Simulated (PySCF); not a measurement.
Work out the structure from these simulated measurements.

Elements present: C, F, H and Si. Monoisotopic mass: 158.0175 u.

| Quantity | Value |
| --- | --- |
| NMR, other nuclei | isotropic shieldings of nuclei other than C and H, by class: 291 (1 F), 329 (1 F), 331 (1 F), 383 (1 F), 338 (1 Si) ppm [GIAO PBE0/pcSseg-1] |
| 13C NMR | chemical shifts (computed TMS as zero) by class: 159.1 (1 C), 126.5 (1 C), 109.5 (1 C), 12.9 (1 C) ppm [GIAO PBE0/pcSseg-1] |
| Triplet | lowest triplet excitation (Tamm–Dancoff): 4.34 eV [TDA CAM-B3LYP/def2-SVPD] |
| 1H NMR | chemical shifts (computed TMS as zero) by class: 6.94 (1 H), 6.41 (1 H), 5.16 (1 H), 5.03 (1 H), 2.35 (1 H), 2.10 (1 H) ppm [GIAO PBE0/pcSseg-1] |
| Rotational structure | rotational constants A, B, C: 2.191, 0.656, 0.609 GHz [GFN2-xTB] |
| Dipole | 1.97 D [CAM-B3LYP/def2-SVPD] |
| Polarisability | 75.2 au [CAM-B3LYP/def2-SVPD] |

The electronic properties come from PySCF, for the isolated species, density fitting. Levels stand in brackets. One conformer (not necessarily the lowest) at the GFN2-xTB geometry, without solvent, vibrations or thermal averaging. Each NMR value is the plain mean over a class of atoms that symmetry, rotation or inversion makes alike.

Question: Which formula fits the mass and the elements?

Answer: C4H6F4Si (calculated 158.0175). No other formula that holds each of these elements comes within 0.0003 u with a fitting electron parity and a possible valence count.

Question: Propose a structure and show how it fits.

Answer: Numbering: `[F:1]/[CH:2]=[CH:3]\[CH2:4][Si@@H:5]([F:6])[CH:7]([F:8])[F:9]`. Its formula, C4H6F4Si, gives 1 degree of unsaturation: 0 rings and 1 π bond in the structure found. 4 carbons fall into 4 classes; from least to most shielded: vinylic C–F carbon [C2] (159.1 ppm), CHF2 carbon [C7] (126.5 ppm), alkene CH carbon [C3] (109.5 ppm), sp3 carbon bound to silicon [C4] (12.9 ppm). Hydrogen classes from least to most shielded: 1 H on a vinylic C–F carbon, C2 (6.94 ppm), 1 H on a CHF2 carbon, C7 (6.41 ppm), 1 H on an alkene CH carbon, C3 (5.16 ppm), 1 H on a fluorine-bound silicon, Si5 (5.03 ppm), 1 H on an sp3 carbon bound to silicon, C4 (2.35 ppm), 1 H on an sp3 carbon bound to silicon, C4 (2.10 ppm). The other shieldings belong to: 291 ppm, vinyl fluorine [F1]; 329 ppm, fluorine of a CF2 group [F8]; 331 ppm, fluorine of a CF2 group [F9]; 383 ppm, silicon-bound fluorine [F6]; 338 ppm, fluorine-bound silicon [Si5]. The optimised geometry has point group C1 and is an asymmetric top. Structure: `F/C=C\C[Si@@H](F)C(F)F`. Computed isomers that give other values at the same levels: `C[SiH2]/C(F)=C/C(F)(F)F` (static isotropic polarisability: 79.0 au); `FCC(F)(F)[Si@@H]1C[C@H]1F` (13C chemical shifts (computed TMS as zero) by class: 136.8 (1 C), 92.8 (1 C), 78.8 (1 C), 7.1 (1 C) ppm); `C/C=C(\CF)[Si](F)(F)F` (13C chemical shifts (computed TMS as zero) by class: 153.4 (1 C), 139.2 (1 C), 86.4 (1 C), 17.2 (1 C) ppm). The assignments are read from this structure; whether some other isomer fits the data as well wasn't checked. The mirror image fits equally.

The values belong to the conformer `[F:1]/[CH:2]=[CH:3]\[CH2:4][Si@@H:5]([F:6])[CH:7]([F:8])[F:9]`: C2–C3–C4–Si5 90°, C3–C4–Si5–F6 54°, C4–Si5–C7–F8 108°.

Wall time of the runs with 15 atoms in the input: PBE0/pcSseg-1 NMR shielding (3 runs), 35 to 63 s each; TDDFT CAM-B3LYP/def2-SVPD (2 runs), 78 s to 1.7 min each. They ran on one thread of Arm Neoverse V1 or Arm Neoverse V2 (where recorded). The times give a sense of scale, and aren't a controlled comparison. Some hosts were shared, so the times are rough.
